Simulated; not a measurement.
The numbers below are computed, except where a source is named.
The ytterbium ion Yb3+, configuration [Xe] 4f13.

Level of theory: Dirac Kohn-Sham, LDA (Slater exchange, VWN5 correlation), spin-unpolarised, spherical densities, point nucleus; open shells fill j = l - 1/2 first (a radial shooting solver on a logarithmic mesh with Libxc functionals).

Energy parts (eV):
total: -382746.21
kinetic: 425205.64
electron-nucleus: -948574.26
Hartree: 148374.16
exchange-correlation: -7751.75

Orbitals (lengths in bohr, moments of r in powers of bohr; <r^-3> diverges for s and p1/2; r(max) is where P^2 peaks; r(90%) holds 90 % of the orbital's charge):
orbital,occ.,eigenvalue (eV),r(90%),r(max),<r^4>,<r^-3>,small-component weight
1s1/2,2,-61148.34,0.0357,0.01238,7.571e-07,-,6.89e-02
2s1/2,2,-10383.12,0.129,0.07081,0.0001158,-,1.55e-02
2p1/2,2,-9907.792,0.114,0.05297,0.00007047,-,1.55e-02
2p3/2,4,-8861.903,0.124,0.05940,0.00009819,13460,1.42e-02
3s1/2,2,-2366.436,0.318,0.1998,0.004359,-,5.02e-03
3p1/2,2,-2156.389,0.310,0.1875,0.003886,-,4.96e-03
3p3/2,4,-1934.488,0.330,0.2009,0.004973,2971,4.58e-03
3d3/2,4,-1575.991,0.302,0.1580,0.003450,509.1,4.47e-03
3d5/2,6,-1527.475,0.307,0.1617,0.003721,441.1,4.36e-03
4s1/2,2,-492.3796,0.702,0.4555,0.1054,-,1.63e-03
4p1/2,2,-407.4113,0.722,0.4567,0.1173,-,1.55e-03
4p3/2,4,-356.8556,0.769,0.4853,0.1510,676.4,1.40e-03
4d3/2,4,-216.8770,0.831,0.4856,0.2054,99.88,1.21e-03
4d5/2,6,-207.6521,0.848,0.4948,0.2231,84.85,1.17e-03
5s1/2,2,-85.9253,1.71,1.062,3.715,-,3.40e-04
5p1/2,2,-62.1661,1.93,1.152,5.998,-,2.72e-04
5p3/2,4,-55.4388,2.08,1.238,8.041,88.51,2.36e-04
4f5/2,6,-37.0524,1.24,0.4769,1.289,13.40,7.44e-04
4f7/2,7,-35.6523,1.27,0.4823,1.415,12.77,7.25e-04

The highest occupied level is 4f7/2 at -35.652 eV. Summed over all electrons, <r^2> = 32.34 bohr^2, which gives a Langevin (diamagnetic) susceptibility term of -25.6 x 10^-6 cm^3/mol. For comparison, the ionisation energy in NIST's Atomic Spectra Database is 43.61 eV (semi-empirical). In exact Kohn-Sham theory the highest level is minus the ionisation energy, but local and semilocal functionals leave it too shallow, through self-interaction and a potential that decays too fast; potentials with the right tail come closer.

Beside tabulated values, note that spin-unpolarised runs miss the spin-polarisation part of the exchange energy of open shells.

Cost: the run behind this needed 0.15 s (wall time) on one thread (processor not recorded).
